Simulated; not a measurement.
Results of a calculation; reference values are marked as such.
Problem. Po2+, configuration [Xe] 4f14 5d9 6s2 6p2 7s1 (not the ground configuration). Code: a radial shooting solver on a logarithmic mesh with Libxc functionals. Model: scalar-relativistic Kohn-Sham, exchange-only r2SCAN, spin-polarised, spherical densities, finite nucleus; open shells are filled with parallel spins first (spin-orbit coupling, left out, can overturn this in heavy ions); meta-GGA in the generalised Kohn-Sham scheme; Fermi nuclear charge, rms radius 5.5628 fm. Some entries of the table are withheld. Estimate them.

| orbital | occ. | eigenvalue (hartree) | <r> (bohr) |
|---|---|---|---|
| 1s up | 1 | -3430.684 | 0.01554 |
| 1s down | 1 | -3430.681 | 0.01554 |
| 2s up | 1 | -621.2626 | 0.06538 |
| 2s down | 1 | -621.2551 | 0.06538 |
| 2p up | 3 | -530.1480 | 0.05968 |
| 2p down | 3 | -530.1407 | 0.05968 |
| 3s up | 1 | -152.0546 | 0.1686 |
| 3s down | 1 | -152.0522 | 0.1686 |
| 3p up | 3 | -126.0011 | 0.1710 |
| 3p down | 3 | -125.9979 | 0.1710 |
| 3d up | 5 | -100.1439 | 0.1552 |
| 3d down | 5 | -100.1379 | 0.1552 |
| 4s up | 1 | -36.46591 | 0.3699 |
| 4s down | 1 | -36.45716 | 0.3700 |
| 4p up | 3 | -27.88888 | 0.3949 |
| 4p down | 3 | -27.88093 | 0.3949 |
| 4d up | 5 | -18.14604 | 0.4141 |
| 4d down | 5 | -18.13651 | 0.4140 |
| 5s up | 1 | -7.47902 | 0.8110 |
| 4f up | 7 | -7.47004 | 0.4290 |
| 4f down | 7 | -7.45828 | 0.4286 |
| 5s down | 1 | -7.43307 | 0.8103 |
| 5p up | 3 | -5.03057 | 0.9179 |
| 5p down | 3 | -4.97991 | 0.9165 |
| 5d up | 5 | -2.24071 | (1) |
| 5d down | 4 | -2.17887 | (2) |
| 6s up | 1 | (3) | 1.916 |
| 6s down | 1 | (4) | 1.891 |
| 6p up | 2 | -0.94799 | (5) |
| 6p down | 0 | -0.81093 | (6) |
| 7s up | 1 | -0.46546 | 4.337 |
| 6d up | 0 | -0.42442 | 3.584 |
| 7p up | 0 | -0.32339 | 4.979 |

Solution. 
(1) 5d up <r> (bohr): 1.148
(2) 5d down <r> (bohr): 1.139
(3) 6s up eigenvalue (hartree): -1.47852
(4) 6s down eigenvalue (hartree): -1.36100
(5) 6p up <r> (bohr): 2.350
(6) 6p down <r> (bohr): 2.287

Cost: the calculation behind this took 0.28 s of wall time on one thread of Intel Xeon Platinum 8375C. The host was shared with other jobs.
